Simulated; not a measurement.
Basis sets compared for Ru(C6H6)Cl2(py) (C₁₁H₁₁Cl₂NRu). The state is a singlet with charge 0. Geometry PBE-D4/def2-SVP. The program on 2 threads of AMD EPYC 7R13 on a shared host and a share (18 GiB) of an NVIDIA H100 80GB HBM3; times are rough, and most runs start from earlier orbitals.

```xyz
26

Ru    0.4347   -0.5643    0.9783
C     1.3673   -1.1391   -0.8801
C     2.3360   -0.3982   -0.1222
C     2.5757   -0.7819    1.2325
C     1.9350   -1.9299    1.8063
C     0.9918   -2.6594    1.0165
C     0.7262   -2.3030   -0.3441
H     1.0727   -0.7758   -1.8782
H     2.7931    0.5135   -0.5332
H     3.1855   -0.1298    1.8754
H     2.0644   -2.1631    2.8718
H     0.3874   -3.4454    1.4929
H    -0.0408   -2.8382   -0.9218
Cl    0.5856    1.2531    2.5144
Cl   -1.5805   -1.2326    2.0622
N    -0.8110    0.7299   -0.1179
C    -1.9700    0.2775   -0.6493
C    -2.7736    1.0862   -1.4602
C    -2.3740    2.4041   -1.7222
C    -1.1824    2.8700   -1.1494
C    -0.4279    2.0071   -0.3474
H    -2.2522   -0.7470   -0.3636
H    -3.7087    0.6776   -1.8693
H    -2.9874    3.0619   -2.3567
H    -0.8339    3.9006   -1.3079
H     0.4872    2.3262    0.1733
```

In the def2 sets Ru takes a core potential; there is no spin–orbit coupling. Single mean-field runs in def2-TZVP are fitted with def2-universal-jkfit. The restricted singlet is unstable towards broken spin symmetry in Hartree–Fock (as tested in another run); at PBE-D4/def2-SVP, PBE0-D4/def2-SVP, PBE0-D4/def2-TZVP this wasn't settled.

Binding counts from free atoms (Ru quintet, C triplet, H doublet, Cl doublet, N quartet) in the same basis, without a counterpoise term.

```
           level  functions  energy (Eh)  HOMO (eV)  LUMO (eV)  binding per atom (eV)  wall time
 PBE-D4/def2-SVP        290   -1494.4149      -4.70      -2.43                   5.04      3.5 s
PBE0-D4/def2-SVP        290   -1494.4758      -5.91      -1.57                   4.90      6.5 s
```

(1) Estimate the rows for PBE-D4/def2-TZVP, PBE0-D4/def2-TZVP.

Answers

(1) 
```
            level  functions  energy (Eh)  HOMO (eV)  LUMO (eV)  binding per atom (eV)  wall time
 PBE-D4/def2-TZVP        552   -1495.2641      -4.87      -2.54                   4.97      3.3 s
PBE0-D4/def2-TZVP        552   -1495.3168      -6.05      -1.66                   4.83        6 s
```
